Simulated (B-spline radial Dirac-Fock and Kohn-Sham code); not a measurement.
X-ray lines that fill the 3p3/2 vacancy in Fm⁵⁺

System: the Fm⁵⁺ ion, configuration [Rn] 5f9.

The computed values come from an atomic code on a B-spline grid: independent-particle rates on relativistic LDA orbitals of the hole state (multipoles up to L = 3, Coulomb Auger matrix elements, transition energies from Dirac-Fock).

```
      line  multipole  energy (eV)  width (meV)  share (%)
     M3-M4         E1        660.7        0.191     0.0824
     M3-M5         E1        921.0         5.04       2.17
     M3-N1         E1       3456.8         37.0       15.9
     M3-N2         E2       3656.2        0.139     0.0597
     M3-N3         E2       4031.3        0.119     0.0513
     M3-N4         E1       4344.1         16.8       7.24
Mγ (M3-N5)         E1       4410.8          123       53.0
     M3-N6         E2       4824.4        0.365      0.157
     M3-N7         E2       4842.4         2.18      0.937
     M3-O1         E1       4959.4         9.93       4.27
     M3-O4         E1       5265.2         4.09       1.76
     M3-O5         E1       5279.7         30.8       13.3
     M3-P1         E1       5361.5         2.20      0.947
     M3-O7         E2       5419.3        0.145     0.0623
```

The listed lines hold 100.0 % of the radiative rate. The radiative width is 0.232 eV in the length form and 0.231 eV in the velocity form; the two differ because the transition energies are not eigenvalue differences of the potential that gave the orbitals.
